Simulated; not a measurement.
A set of 12 reactions (isomerisation), with CCSD(T)/CBS values in kJ/mol:

```tsv
reaction	ΔE
`CCC(N)O` → `CC(C)(N)O`	-2.0
`FC(Cl)O[SiH3]` → `CO[SiH](F)Cl`	-367.1
`CCOC[SiH3]` → `C[SiH2]C(C)O`	-80.2
`C[SiH](Cl)[SiH2]F` → `FC([SiH3])([SiH3])Cl`	407.7
`C[Si@@H]1N[C@H]1F` → `C=C(F)[SiH2]N`	-71.1
`C/N=C/OC` → `CC(N)C=O`	-40.5
`COC[SiH2]C` → `CCC[SiH2]O`	-196.5
`FC1=CC(F)C1(F)F` → `FC(F)=CC=C(F)F`	-29.2
`B[Si](C)(C)S` → `CB[SiH](C)S`	15.6
`FC(Cl)O[SiH3]` → `O[SiH](F)CCl`	-286.7
`[CH3][Al]1[O][CH]1[SiH3]` → `[CH2]1O[SiH2][CH2][AlH]1`	-119.3
`C/N=C/OC` → `C=C(N)OC`	2.0
```

Isolated molecules relaxed with PBE0-D4/def2-TZVP; ΔE leaves out vibrations. CCSD(T)/CBS is the MP2 limit (def2-TZVPP, def2-QZVPP) plus CCSD(T) − MP2 in def2-TZVPP, frozen cores. Double bonds are as drawn, so ΔE can hold a change between cis and trans. Functionals use def2-TZVPP. B3LYP here is the variant with VWN-RPA as its local correlation; programs differ in this. One conformer a species, not always the lowest. Close contacts that the SMILES don't draw, and that count in the energies: S···B 2.08 Å in `B[Si](C)(C)S`; S···B 2.12 Å in `CB[SiH](C)S`.

Task: Give the mean, mean absolute and largest difference (level minus CCSD(T)/CBS, kJ/mol) for: PBE-D4, r2SCAN-D4, PBE0-D4, PBE, r2SCAN, B3LYP, HF/def2-TZVPP, MP2/def2-TZVPP, SCS-MP2/def2-TZVPP, CCSD(T)/def2-TZVPP, MP2/def2-QZVPP, SCS-MP2/def2-QZVPP, HF/CBS(def2), CCSD/CBS(def2). (An estimate is asked.)

Result: the program gave:
| level | mean | mean absolute | largest |
| --- | --- | --- | --- |
| PBE-D4 | 8.6 | 14.7 | 32.3 |
| r2SCAN-D4 | 4.3 | 8.6 | -20.5 |
| PBE0-D4 | 5.9 | 8.4 | 21.5 |
| PBE | 9.8 | 15.7 | 32.5 |
| r2SCAN | 4.5 | 8.8 | -20.8 |
| B3LYP | 5.2 | 11.0 | -27.1 |
| HF/def2-TZVPP | 0.7 | 11.0 | -27.0 |
| MP2/def2-TZVPP | -0.1 | 3.1 | 7.9 |
| SCS-MP2/def2-TZVPP | 1.4 | 2.6 | 7.8 |
| CCSD(T)/def2-TZVPP | 2.0 | 4.0 | 10.0 |
| MP2/def2-QZVPP | -1.4 | 4.9 | -10.8 |
| SCS-MP2/def2-QZVPP | 0.0 | 2.2 | -5.5 |
| HF/CBS(def2) | 0.2 | 11.2 | -26.7 |
| CCSD/CBS(def2) | -0.7 | 2.4 | 6.2 |

The largest T1 diagnostic in the set is 0.015, for `[CH3][Al]1[O][CH]1[SiH3]` (customary mark 0.02).

CCSD(T)/CBS is a level of theory with its own doubt, and the functionals carry their triple-zeta basis error, so these figures describe this set and don't rank the functionals.

Wall-clock times of runs on species here (9 to 15 atoms): PBE-D4/def2-TZVPP single point (22 runs), 1.1 to 5.5 s each; PBE0-D4/def2-TZVPP single point (22 runs), 1.3 to 6 s each; r2SCAN-D4/def2-TZVPP single point (22 runs), 1.9 to 8 s each; PBE0-D4/def2-TZVP relaxation (22 runs), 12 to 80 s each; PBE0-D4/def2-TZVP vibrational analysis (19 runs), 58 s to 5 min each; CCSD(T)/def2-TZVPP single point (22 runs), 27 s to 18 min each. They ran on 4 threads of various AMD EPYC, Arm Neoverse and Intel Xeon processors (where recorded). Some hosts were shared with other jobs. The program was a development build.
